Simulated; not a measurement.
Reactions of propane.

Calculated with an electronic-structure code (gas phase, PBE0-D4/def2-TZVP geometries, no zero-point term in ΔE). CCSD(T)/CBS adds triple-zeta CCSD(T) − MP2 to the extrapolated MP2 energy (def2 sets, frozen cores). This one scheme is used for every species. Functionals use def2-TZVPP. No spin–orbit coupling; open shells (•) take unrestricted orbitals. One conformer a species, not always the lowest.

```json
{"reaction": "`CCC` + `O[SiH](O)[SiH3]` → `CO[SiH](O)[SiH3]` + `CC`", "CCSD(T)/CBS(def2) (kJ/mol)": "?"}
{"reaction": "`CCC` + `C[SiH](N)N` → `CN[SiH](C)N` + `CC`", "CCSD(T)/CBS(def2) (kJ/mol)": "41"}
{"reaction": "`CCC` + `OC(F)(F)F` → `CCOC(F)(F)F` + CH₄", "CCSD(T)/CBS(def2) (kJ/mol)": "?"}
{"reaction": "`CCC` + `OC(=S)S` → `CSC(O)=S` + `CC`", "CCSD(T)/CBS(def2) (kJ/mol)": "7"}
{"reaction": "`CCC` + CH₃OH → `CCOC` + CH₄", "CCSD(T)/CBS(def2) (kJ/mol)": "18"}
{"reaction": "`CCC` + `[OH]`• → `C[CH]C`• + H₂O", "CCSD(T)/CBS(def2) (kJ/mol)": "-82"}
{"reaction": "`CCC` + `[NH2][AlH][NH2]` → `[CH3][Al]([NH2])[NH2]` + `CC`", "CCSD(T)/CBS(def2) (kJ/mol)": "-42"}
{"reaction": "`CCC` + `C[NH][AlH2]` → `CC[N](C)[AlH2]` + CH₄", "CCSD(T)/CBS(def2) (kJ/mol)": "17"}
{"reaction": "`CCC` + `C=CC(=O)O` → `C=CC(=O)OCC` + CH₄", "CCSD(T)/CBS(def2) (kJ/mol)": "?"}
```

Task: Fill in the missing values. (Best estimate.)

Result: the program gave: `CCC` + `O[SiH](O)[SiH3]` → `CO[SiH](O)[SiH3]` + `CC`: +55.5 kJ/mol; `CCC` + `OC(F)(F)F` → `CCOC(F)(F)F` + CH₄: +20.4 kJ/mol; `CCC` + `C=CC(=O)O` → `C=CC(=O)OCC` + CH₄: +20.4 kJ/mol.

Largest T1 diagnostic: 0.017, for `OC(=S)S`.

Wall times of runs on species here (2 to 15 atoms): PBE0-D4/def2-TZVPP single point (22 runs), 0.2 to 4.8 s each on 2 to 4 threads, plus one NVIDIA H100 GPU for 2 of the runs; PBE0-D4/def2-TZVP vibrational analysis (19 runs), 0.8 s to 5.2 min each on 2 to 4 threads, plus one NVIDIA H100 GPU for 2 of the runs. They ran on various AMD EPYC, Arm Neoverse and Intel Xeon processors (where recorded). Some hosts and some GPUs were shared, and the program was a development build.
